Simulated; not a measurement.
Values are calculated unless marked as measured or tabulated.
Question: Spin polarisation of the 7p4 shell in neutral livermorium. Start: [Rn] 5f14 6d10 7s2 7p(up 2, down 2); electrons of 7p are moved from spin down to spin up, other shells keep equal spins. Code: a radial shooting solver on a logarithmic mesh with Libxc functionals. Model: scalar-relativistic Kohn-Sham, PBE, spin-polarised, spherical densities, point nucleus. Estimate the energy gained and the exchange splitting at a moment of 2 Bohr magnetons.

Answer: At moment 2 the spin-polarisation energy is -0.548 eV and the 7p exchange splitting 1.096 eV, that is 0.548 eV per Bohr magneton; E = -I m^2/4 would give I = 0.548 eV.

Of two timed runs behind this, the shorter took 0.56 s of wall time and the longer 0.59 s, on one thread (processor not recorded).
